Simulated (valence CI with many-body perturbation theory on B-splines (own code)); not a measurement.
## From CI to CI+MBPT in Sg LVI

Computed by relativistic CI+MBPT: five valence electrons over a frozen Dirac-Fock core [Kr] 4d10, radial functions for each j: 7 s, 7 p, 7 d, 7 f, 4 g, 2 h, with the one-electron correlation potential Σ1 (screened to all orders), the two-electron term Σ2, the three-electron term Σ3, Breit, model QED; selected single and double excitations, second order for the rest (own B-spline code, finite nucleus).

No measured spectrum was set against this ion. As an estimate, large intervals hold to a few tenths of a per cent, small ones and those within an open d or f shell to about a per cent. Among the levels kept, up to 470 cm⁻¹ of a level comes from second order outside the variational space, and about a tenth of that is noise between levels of different J, which matters for small intervals. Only levels of the ground parity were solved; by the run's estimate the other parity begins above the list, which can be wrong where configurations are misplaced. The start configuration was taken from a lighter ion of the sequence.

Each rung adds one term. CI alone is the Dirac-Coulomb CI over the frozen core; QED comes last and gives the full result, which names the levels. Energies are above (4f5/2^5) J=5/2 on the same rung, in cm⁻¹.

Levels are named by their leading jj configuration (3d3/2^4 stands for four electrons in 3d with j = 3/2), which in mixed levels can hold well under half, so a name can repeat and another be missing. Letters in brackets count levels of one name in rising energy.

```tsv
Level	CI alone	Σ1	Σ2	Σ3	Breit	QED	Full
(4f5/2^4 4f7/2) J=7/2 [a]	216999	+1622	+4250	+443	-7801	+910	216423
(4f5/2^4 4f7/2) J=5/2 [a]	230171	+1627	+3571	+268	-6960	+906	229583
(4f5/2^4 4f7/2) J=3/2 [a]	237886	+1633	+3745	+325	-6734	+905	237759
(4f5/2^4 4f7/2) J=1/2	258204	+1684	+3572	-107	-7535	+927	256745
(4f5/2^4 4f7/2) J=15/2	274004	+1656	+4372	-331	-17978	+899	262622
(4f5/2^4 4f7/2) J=9/2 [a]	277979	+1734	+3275	+337	-11668	+946	272604
(4f5/2^4 4f7/2) J=11/2 [a]	293018	+1724	+2655	+411	-13217	+932	285523
(4f5/2^4 4f7/2) J=13/2	302366	+1745	+2496	-21	-15858	+938	291666
(4f5/2^4 4f7/2) J=7/2 [b]	314578	+1848	+1666	+411	-10321	+991	309173
(4f5/2^4 4f7/2) J=9/2 [b]	341937	+1865	+185	+414	-11531	+988	333858
(4f5/2^4 4f7/2) J=5/2 [b]	356563	+1823	-1499	+1592	-7759	+955	351675
(4f5/2^4 4f7/2) J=11/2 [b]	374079	+1899	-1083	+1239	-12761	+992	364365
(4f5/2^4 4f7/2) J=3/2 [b]	379106	+1809	-3594	+2525	-7557	+935	373223
(4f5/2^3 4f7/2^2) J=9/2 [a]	467499	+3194	+7597	+565	-15625	+1774	465005
(4f5/2^4 4f7/2) J=7/2 [c]	480981	+2062	-4937	+1692	-8065	+1030	472763
(4f5/2^3 4f7/2^2) J=5/2 [a]	477392	+3266	+7411	+201	-13930	+1811	476151
(4f5/2^3 4f7/2^2) J=15/2 [a]	495171	+3291	+8515	+154	-24284	+1817	484664
(4f5/2^3 4f7/2^2) J=7/2 [a]	490650	+3164	+5957	+599	-14305	+1742	487807
(4f5/2^3 4f7/2^2) J=3/2 [a]	490016	+3290	+7724	+431	-14170	+1815	489106
(4f5/2^3 4f7/2^2) J=11/2 [a]	496479	+3321	+7470	+483	-19307	+1835	490280
(4f5/2^3 4f7/2^2) J=1/2	493336	+3242	+7302	+180	-13083	+1785	492762
(4f5/2^3 4f7/2^2) J=13/2 [a]	506708	+3336	+7200	+340	-21797	+1836	497624
(4f5/2^3 4f7/2^2) J=17/2 [a]	515595	+3293	+8085	+193	-27331	+1806	501640
(4f5/2^3 4f7/2^2) J=5/2 [b]	517862	+3201	+4888	+585	-13644	+1749	514640
(4f5/2^3 4f7/2^2) J=7/2 [b]	526748	+3346	+6697	+559	-17474	+1831	521706
(4f5/2^3 4f7/2^2) J=9/2 [b]	532390	+3314	+5063	+659	-17718	+1809	525517
(4f5/2^3 4f7/2^2) J=15/2 [b]	545811	+3354	+6490	+88	-25319	+1825	532250
(4f5/2^3 4f7/2^2) J=19/2	554042	+3367	+7268	+208	-32210	+1829	534504
(4f5/2^3 4f7/2^2) J=21/2	557223	+3338	+7357	+407	-35487	+1811	534648
(4f5/2^3 4f7/2^2) J=3/2 [b]	539546	+3285	+4709	+490	-14078	+1784	535736
(4f5/2^3 4f7/2^2) J=9/2 [c]	543870	+3369	+6289	+511	-18907	+1836	536968
```

The middle columns are the shifts that each term adds.

(1) How does the ionisation energy move along the ladder, and which term matters most?

Answers

(1) CI alone 3245.6, + Σ1 3249.5, + Σ2 3264.6, + Σ3 3264.7, + Breit 3262.6, + QED 3262.9 eV. The largest step is Σ2, 15.1 eV.

The run behind this took 7.7 min (wall time) on one thread of Arm Neoverse V2. The host was shared with other jobs.
